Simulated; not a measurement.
Re, 75 electrons, occupied as [Xe] 4f14 5d5 6s2.

Calculated with a radial shooting solver on a logarithmic mesh with Libxc functionals: non-relativistic Kohn-Sham, PBE, spin-polarised, spherical densities, point nucleus; open shells are filled with parallel spins first (spin-orbit coupling, left out, can overturn this in heavy ions); relativity is left out, which matters for an element this heavy.

Energy parts (eV):
total: -429619.30
kinetic: 429509.35
electron-nucleus: -1023086.82
Hartree: 172493.51
exchange-correlation: -8535.33

Orbitals (lengths in bohr, moments of r in powers of bohr; r(max) is where P^2 peaks):
| orbital | occ. | eigenvalue (eV) | r(max) | <r^2> |
|---|---|---|---|---|
| 1s down | 1 | -65563.98 | 0.01340 | 0.0005450 |
| 1s up | 1 | -65563.97 | 0.01340 | 0.0005450 |
| 2s up | 1 | -10811.23 | 0.07297 | 0.008521 |
| 2s down | 1 | -10810.95 | 0.07297 | 0.008521 |
| 2p up | 3 | -10369.39 | 0.05664 | 0.006298 |
| 2p down | 3 | -10369.18 | 0.05664 | 0.006298 |
| 3s up | 1 | -2481.373 | 0.2002 | 0.05329 |
| 3s down | 1 | -2481.284 | 0.2002 | 0.05329 |
| 3p up | 3 | -2275.901 | 0.1886 | 0.04924 |
| 3p down | 3 | -2275.807 | 0.1886 | 0.04924 |
| 3d up | 5 | -1892.871 | 0.1487 | 0.03822 |
| 3d down | 5 | -1892.696 | 0.1487 | 0.03822 |
| 4s up | 1 | -502.9323 | 0.4498 | 0.2609 |
| 4s down | 1 | -502.7300 | 0.4498 | 0.2609 |
| 4p up | 3 | -416.5098 | 0.4503 | 0.2701 |
| 4p down | 3 | -416.2947 | 0.4503 | 0.2700 |
| 4d up | 5 | -258.7662 | 0.4458 | 0.2920 |
| 4d down | 5 | -258.5010 | 0.4459 | 0.2916 |
| 5s up | 1 | -70.5005 | 1.030 | 1.462 |
| 5s down | 1 | -67.9149 | 1.023 | 1.441 |
| 4f up | 7 | -51.8464 | 0.4106 | 0.3952 |
| 4f down | 7 | -51.3889 | 0.4105 | 0.3890 |
| 5p up | 3 | -45.1752 | 1.106 | 1.794 |
| 5p down | 3 | -42.2659 | 1.097 | 1.771 |
| 5d up | 5 | -7.9635 | 1.402 | 3.972 |
| 6s up | 1 | -5.3662 | 2.796 | 12.69 |
| 5d down | 0 | -4.9065 | 1.393 | 4.612 |
| 6s down | 1 | -4.1090 | 3.003 | 15.30 |

The highest occupied level is 6s down at -4.109 eV. The configuration is held as typed, so some empty levels lie below it. The spin density at the nucleus is -0.362 e/bohr^3 (1s -0.022, 2s -0.251, 3s -0.147, 4s 0.326, 5s -3.600, 6s 3.332). Summed over all electrons, <r^2> = 72.83 bohr^2, which gives a Langevin (diamagnetic) susceptibility term of -57.7 x 10^-6 cm^3/mol. Virial ratio -V/T = 2.00026. For comparison, the ionisation energy in NIST's Atomic Spectra Database is 7.834 eV (measured). In exact Kohn-Sham theory the highest level is minus the ionisation energy, but local and semilocal functionals leave it too shallow, through self-interaction and a potential that decays too fast; potentials with the right tail come closer. The density falls to 0.001 e/bohr^3 at r = 4.85 bohr. Spin moment in Bohr magnetons: 5. The electron density at the nucleus is 3.022e+05 e/bohr^3.

Timing: the run behind this needed 3.2 s on one thread (processor not recorded).
